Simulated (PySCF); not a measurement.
C₂H₃N, charge -1, doublet, at a GFN2-xTB geometry (a state made from the parent by changing its charge; the spin is typed, not shown lowest) (a gas-phase anion, which may not be bound at this level); CASSCF(3,5)/6-31G* (PySCF).

This input is right and runs as meant.

PySCF was given this input:
```python
from pyscf import gto, scf, mcscf
import numpy

mol = gto.Mole()
mol.atom = '''
    C    -1.14770248    0.01610211    0.00827962
    C     0.34697695   -0.39834008    0.10833190
    N     1.34763062    0.28448326   -0.09518231
    H    -1.65597133   -0.62478807   -0.72557629
    H    -1.63693707   -0.14461430    0.97907400
    H    -1.33615273    1.07144737   -0.28689065
'''
mol.basis = '6-31g*'
mol.charge = -1
mol.spin = 1
mol.verbose = 4
mol.build()

mf = scf.ROHF(mol)
mf.kernel()
mc = mcscf.CASSCF(mf, 5, 3)
mc.fix_spin_(ss=0.75)
mc.kernel()
occ = numpy.linalg.eigvalsh(mc.fcisolver.make_rdm1(mc.ci, mc.ncas, mc.nelecas))[::-1]
ss = mc.fcisolver.spin_square(mc.ci, mc.ncas, mc.nelecas)[0]
print('natural occupations', occ.round(4), ' <S^2>', round(ss, 4))
```

It converges to -131.84459 Eh.

Edit:
```diff
 mf.kernel()
-mc = mcscf.CASSCF(mf, 5, 3)
+mc = mcscf.CASSCF(mf, 3, 5)
 mc.fix_spin_(ss=0.75)
```

**Question.** Predict the outcome of the edited job.

**Answer.** The numbers of orbitals and electrons are swapped; PySCF takes orbitals first. The run ends without an error, but with the wrong result: -131.80881 Eh against -131.84459 Eh for the correct input (22.45 kcal/mol).

Edit:
```diff
 mf.kernel()
-mc = mcscf.CASSCF(mf, 5, 3)
+mc = mcscf.CASSCF(mf, 49, 3)
 mc.fix_spin_(ss=0.75)
```

**Question.** Predict the outcome of the edited job.

**Answer.** The active space reaches past the basis. The run stops with an error: `AssertionError`.
